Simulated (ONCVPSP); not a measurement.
caesium: ONCV pseudisation with PBE, scalar-relativistic reference atom.

```json
{"Element": "caesium", "Generator": "ONCVPSP 4.0.1", "Type": "optimised norm-conserving Vanderbilt (ONCV)", "Functional": "PBE", "Relativity": "scalar-relativistic", "Frozen core": "[Kr] 4d10", "Valence charge": "9", "Reference configuration": "5s2 5p6 6s0.75 (charge +0.25)", "Partial waves": "5s+6s: rc 2.40 bohr, ncon 4, nbas 7, qcut 4.5 1/bohr, 2 projectors; 5p: rc 2.05 bohr, ncon 4, nbas 8, qcut 3.5 1/bohr, 2 projectors, debl 2.8 Ha; d scattering state at 0.4 Ha: rc 2.10 bohr, ncon 5, nbas 10, qcut 3.9 1/bohr, 2 projectors, debl 3.6 Ha", "Local potential": "polynomial inside 1.75 bohr (lpopt 4, dvloc0 6 Ha)", "Core correction": "Teter function fitted to the true core (icmod 2), fcfact 0.35"}
```

Problem. Does the generator finish with these settings?

Solution. Yes, a potential is produced and its reference levels are reproduced.

Problem. Estimate the cutoffs (Ha) at which the residual kinetic energy of the hardest occupied pseudo-wave falls to 1 and 0.1 mHa per electron.

Solution. 23 Ha and 46 Ha. The cutoffs count occupied waves only; projector 2 of the d channel, the hardest unoccupied one, needs 77 Ha at the loose tolerance.

Problem. What does a ghost test show?

Solution. No bound ghost flagged; no localised positive-energy state flagged.

Problem. Which valence shell sets the plane-wave cutoff?

Solution. 5p: 23 Ha for 1 mHa per electron, against 8 Ha for 5s.

Problem. Tests: 5s2 5p6 6s1; 5s2 5p6 6s0; 5s2 5p6 6s0.5; 5s2 5p5 6s1. Which has the largest error in its energy relative to the reference configuration, and how large is it?

Solution. 5s2 5p5 6s1, with -7.8 meV (all-electron minus pseudo) on +17.24 eV.

Time and hardware: the ONCVPSP run behind this needed 4.1 s on one thread (processor not recorded).
